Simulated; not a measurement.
C4H7CuN2Se⁻, that is Cu(IH)(SeMe) with one electron more. The state is a doublet with charge -1. Geometry PBE0-D4/def2-SVP, that of the neutral singlet; atoms count from 1.

```tsv
atom	x (Å)	y (Å)	z (Å)
Cu1	-0.958	-0.635	-0.575
C2	0.205	-0.278	0.895
N3	1.423	-0.803	1.155
C4	1.986	-0.304	2.309
C5	1.083	0.582	2.808
N6	0.023	0.573	1.930
H7	1.852	-1.491	0.550
H8	2.960	-0.609	2.678
H9	1.115	1.203	3.698
H10	-0.817	1.130	2.025
Se11	-2.360	-1.090	-2.301
C12	-1.712	0.242	-3.595
H13	-1.833	1.266	-3.215
H14	-2.312	0.139	-4.510
H15	-0.657	0.075	-3.852
```

The highest occupied level of the charge -1 doublet lies above zero (up to 3.18 eV). By energy differences it is unbound by 1.39 eV (vertical, to the charge 0 singlet, at PBE0-D4/def2-SVP) and held by the finite basis.

(1) Estimate the Mulliken populations from the PBE0/def2-SVP orbitals of the program.

(2) Where does the spin sit?

(3) And the Mayer bond orders between bonded heavy atoms (over 0.3)?

Answers

(1) 
```json
{"atom": "Cu1", "charge (e)": "-0.02", "spin (α − β)": "0.11", "d electrons": "9.66"}
{"atom": "C2", "charge (e)": "-0.25", "spin (α − β)": "0.65", "d electrons": "–"}
{"atom": "N3", "charge (e)": "-0.17", "spin (α − β)": "0.11", "d electrons": "–"}
{"atom": "C4", "charge (e)": "0.00", "spin (α − β)": "-0.01", "d electrons": "–"}
{"atom": "C5", "charge (e)": "0.00", "spin (α − β)": "-0.01", "d electrons": "–"}
{"atom": "N6", "charge (e)": "-0.17", "spin (α − β)": "0.11", "d electrons": "–"}
{"atom": "H7", "charge (e)": "0.11", "spin (α − β)": "-0.01", "d electrons": "–"}
{"atom": "H8", "charge (e)": "-0.02", "spin (α − β)": "0.00", "d electrons": "–"}
{"atom": "H9", "charge (e)": "-0.02", "spin (α − β)": "0.00", "d electrons": "–"}
{"atom": "H10", "charge (e)": "0.11", "spin (α − β)": "-0.01", "d electrons": "–"}
{"atom": "Se11", "charge (e)": "-0.47", "spin (α − β)": "0.00", "d electrons": "–"}
{"atom": "C12", "charge (e)": "-0.17", "spin (α − β)": "0.00", "d electrons": "–"}
{"atom": "H13", "charge (e)": "0.03", "spin (α − β)": "0.01", "d electrons": "–"}
{"atom": "H14", "charge (e)": "0.01", "spin (α − β)": "0.01", "d electrons": "–"}
{"atom": "H15", "charge (e)": "0.03", "spin (α − β)": "0.01", "d electrons": "–"}
```
Mulliken values and Mayer orders depend strongly on the basis.

(2) Summed by element: Cu 0.11, C 0.64, N 0.22, H 0.02, Se 0.00, of 1 unpaired in all. Largest on single atoms: C2 0.65, Cu1 0.11, N6 0.11.

(3) Cu1–C2 1.00 (1.91 Å); Cu1–Se11 0.84 (2.27 Å); C2–N3 1.05 (1.35 Å); C2–N6 1.05 (1.35 Å); N3–C4 1.14 (1.38 Å); C4–C5 1.62 (1.36 Å); C5–N6 1.14 (1.38 Å); Se11–C12 0.96 (1.97 Å).
